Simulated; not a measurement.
Reactions of BrF$_{3}$Sn, SMILES `[F][Sn]([F])([F])[Br]`.

Calculated with an electronic-structure code (gas phase, PBE0-D4/def2-TZVP geometries, no zero-point term in ΔE). CCSD(T)/CBS is the MP2 limit (def2-TZVPP, def2-QZVPP) plus CCSD(T) − MP2 in def2-TZVPP, frozen cores. This one scheme is used for every species, atoms too. Functionals use def2-TZVPP. B3LYP here is the variant with VWN-RPA as its local correlation; programs differ in this. Open shells (•) are unrestricted, without spin–orbit coupling. Spin–orbit coupling would lower the free atoms: a little for F; clearly for Br; strongly for Sn. def2 core potentials past Kr. Bonds to Br, Se, Sn are less sure, by a few kJ/mol each and by 10 to 20 or more in all where they break to atoms, as the def2 sets lack core-valence functions. Scalar relativity is left out up to krypton. One conformer a species, not always the lowest.

| reaction | B3LYP-D4 (kJ/mol) | ωB97M-V (kJ/mol) | CCSD(T)/CBS(def2) (kJ/mol) |
| --- | --- | --- | --- |
| `[F][Sn]([F])([F])[Br]` → F• + `[F][Sn]([F])[Br]`• | 427 | 448 | 472 |
| `[F][Sn]([F])([F])[Br]` + CH₄ → `[CH3][Sn]([F])([F])[Br]` + H–F | 37 | 34 | 27 |
| `[F][Sn]([F])([F])[Br]` → F₂ + `[F][Sn][Br]` | 540 | 568 | 590 |
| `[F][Sn]([F])([F])[Br]` → Br• + 3 F• + Sn• | 1544 | 1567 | 1623 |
| `[F][Sn]([F])([F])[Br]` + HBr → `[F][Sn]([F])([Br])[Br]` + H–F | -55 | -53 | -60 |
| `[F][Sn]([F])([F])[Br]` + H₂S → `[F][Sn]([F])([F])[SH]` + HBr | 26 | 27 | 28 |
| `[F][Sn]([F])([F])[Br]` + H₂O → `[OH][Sn]([F])([F])[F]` + HBr | 76 | 75 | 77 |
| `[F][Sn]([F])([F])[Br]` + H₂ → `[F][SnH]([F])[F]` + HBr | 62 | 59 | 66 |
| `[F][Sn]([F])([F])[Br]` → `FBr` + `[F][Sn][F]` | 281 | 306 | 326 |
| `[F][Sn]([F])([F])[Br]` + H₂Se → `[F][Sn]([F])([F])[SeH]` + HBr | 5 | 7 | 6 |

Largest T1 diagnostic: 0.017, for `[F][Sn][F]`.

Wall times of runs on species here (2 to 8 atoms): PBE0-D4/def2-TZVPP single point (19 runs), 0.05 to 4.5 s each; wB97M-V/def2-TZVPP single point (19 runs), 0.15 to 15 s each; PBE0-D4/def2-TZVP relaxation (19 runs), 0.15 to 41 s each; MP2/def2-QZVPP single point (9 runs), 6 to 22 s each. They ran on 2 to 4 threads of various AMD EPYC and Arm Neoverse processors (where recorded). Some hosts were shared, and the program was a development build.
